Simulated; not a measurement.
Results of a calculation; reference values are marked as such.
Eu, configuration [Kr] 4d10 4f7 5s1 5p6 6s2 5d1 (not the ground configuration).

Code: a radial shooting solver on a logarithmic mesh with Libxc functionals. Model: scalar-relativistic Kohn-Sham, exchange-only B88, spin-polarised, spherical densities, point nucleus; open shells are filled with parallel spins first (spin-orbit coupling, left out, can overturn this in heavy ions).

Energy parts (eV):
total: -294983.15
kinetic: 316140.28
electron-nucleus: -719013.49
Hartree: 114415.82
exchange: -6525.76

Orbitals (lengths in bohr, moments of r in powers of bohr; <r^-3> diverges for s and p1/2):
| orbital | occ. | eigenvalue (eV) | <r^-3> | <r^2> |
|---|---|---|---|---|
| 1s up | 1 | -48379.58 | - | 0.0006791 |
| 1s down | 1 | -48379.48 | - | 0.0006791 |
| 2s up | 1 | -7945.853 | - | 0.01068 |
| 2s down | 1 | -7945.725 | - | 0.01068 |
| 2p up | 3 | -7079.656 | 10790 | 0.008589 |
| 2p down | 3 | -7079.544 | 10790 | 0.008589 |
| 3s up | 1 | -1750.354 | - | 0.07122 |
| 3s down | 1 | -1747.834 | - | 0.07109 |
| 3p up | 3 | -1480.846 | 2244 | 0.07137 |
| 3p down | 3 | -1478.335 | 2250 | 0.07121 |
| 3d up | 5 | -1120.332 | 303.7 | 0.06010 |
| 3d down | 5 | -1118.377 | 304.5 | 0.05991 |
| 4s up | 1 | -351.2693 | - | 0.3621 |
| 4s down | 1 | -344.9645 | - | 0.3616 |
| 4p up | 3 | -262.6840 | 496.7 | 0.4094 |
| 4p down | 3 | -256.3620 | 496.7 | 0.4087 |
| 4d up | 5 | -139.3349 | 55.83 | 0.4977 |
| 4d down | 5 | -132.9400 | 55.85 | 0.4971 |
| 5s up | 1 | -48.4858 | - | 2.080 |
| 5s down | 0 | -43.3261 | - | 2.169 |
| 5p up | 3 | -26.8824 | 69.29 | 2.864 |
| 5p down | 3 | -22.6523 | 62.95 | 3.073 |
| 4f up | 7 | -7.0541 | 7.027 | 1.136 |
| 6s up | 1 | -3.7816 | - | 18.13 |
| 6s down | 1 | -2.9418 | - | 22.14 |
| 5d up | 1 | -2.6347 | 3.035 | 9.268 |
| 4f down | 0 | -0.9928 | 6.650 | 1.512 |
| 5d down | 0 | -0.8517 | 1.782 | 17.56 |

The highest occupied level is 5d up at -2.635 eV. The configuration is held as typed, so some empty levels lie below it. Spin moment in Bohr magnetons: 9. Summed over all electrons, <r^2> = 86.77 bohr^2, which gives a Langevin (diamagnetic) susceptibility term of -68.7 x 10^-6 cm^3/mol.

Timing: the calculation behind this took 0.31 s (wall time) on one thread (processor not recorded).
